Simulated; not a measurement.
Born–Oppenheimer molecular dynamics of CH$_{5}$BrZn (8 atoms, charge 0, multiplicity 1). It starts at the highest image of a converged band. Of that band: A vibrational analysis at the climbing image gives one clearly imaginary mode, 820i cm⁻¹, and a faint second one (25i cm⁻¹) that may be numerical noise or a soft torsion: probably a first-order saddle point.

These are results of RKS CAM-B3LYP-D4/def2-mTZVP, not measurements.

* ensemble: NVE (velocity Verlet)
* time step: 0.5 fs
* steps asked: 200
* starting velocities drawn for: 100 K
* seed: 8660

First frame:

```xyz
8
Properties=species:S:1:pos:R:3
Zn -0.257 -0.390 -0.348
H -0.940 -1.145 -1.654
C 0.420 0.018 1.415
H -0.712 -0.175 -2.192
Br -0.172 1.367 -2.504
H -0.294 0.637 1.957
H 1.353 0.573 1.329
H 0.603 -0.885 1.995
```

Question: What does the run give?

Answer: The run went to its last step.

- steps done: 200
- time covered: 100 fs
- mean temperature over the second half: 350 K
- spread of the potential energy over the second half: 3.8 meV per atom
- mean potential energy of the second half above the start: -24.2 meV per atom

The conserved energy stayed within 0.024 meV per atom of its start (net change 0.013 meV per atom), so the integration is sound. The kinetic energy rose, since the run started high on the potential surface and went downhill. It ends in pieces (BrH + CH4Zn), so much of that is their flight and rotation, not heat. A run of 0.1 ps of so small a system gives no equilibrium averages. The orbitals stay closed-shell, which can raise the energy where a bond breaks towards radicals; this wasn't checked here.

Question: What happens to the structure?

Answer: Between its relaxed ends the band would form Zn1–Br5, H2–H4 and break Zn1–H2, H4–Br5. These pairs go: Zn1–Br5 2.78 → 3.25 Å, H2–H4 1.13 → 3.95 Å, Zn1–H2 1.66 → 1.56 Å, H4–Br5 1.66 → 1.44 Å. In the last frame they stand as before the step (other bonds may differ from the relaxed reactants and products). Also parted: Zn1–H4 1.91 → 3.95 Å. It ends as BrH + CH4Zn. Pairs count as bonded within 1.25 times the sum of covalent radii (0.12 Å more for H–H). The details hang on the random start.

Question: How do temperature and energy run in time?

Answer: 
```
time (fs)  T (K)  potential energy less start (eV)  conserved less start (meV/atom)
      0.0    100                             0.000                             0.00
      3.0     77                             0.018                             0.02
      6.0     56                             0.034                             0.01
      9.0     42                             0.045                             0.02
     12.0     46                             0.042                             0.01
     15.0     61                             0.030                             0.01
     18.0     91                             0.007                             0.02
     21.0    130                            -0.024                             0.00
     24.0    140                            -0.031                             0.02
     27.0    147                            -0.036                             0.00
     30.0    131                            -0.024                             0.02
     33.0    134                            -0.027                             0.01
     36.0    140                            -0.031                             0.02
     39.0    166                            -0.051                             0.02
     42.0    213                            -0.088                             0.01
     45.0    254                            -0.119                             0.01
     48.0    288                            -0.146                             0.00
     51.0    301                            -0.156                             0.02
     54.0    328                            -0.177                             0.00
     57.0    322                            -0.172                             0.01
     60.0    311                            -0.164                             0.01
     63.0    306                            -0.159                             0.01
     66.0    317                            -0.168                             0.01
     69.0    322                            -0.172                             0.01
     72.0    317                            -0.168                             0.02
     75.0    326                            -0.175                             0.01
     78.0    343                            -0.189                             0.01
     81.0    360                            -0.202                             0.01
     84.0    366                            -0.206                             0.01
     87.0    383                            -0.219                             0.02
     90.0    410                            -0.241                             0.01
     93.0    416                            -0.245                             0.01
     96.0    411                            -0.241                             0.01
     99.0    404                            -0.235                             0.02
```

Run time: 11 min on 4 threads of Arm Neoverse N1 (shared host), peak memory 0.31 GiB.
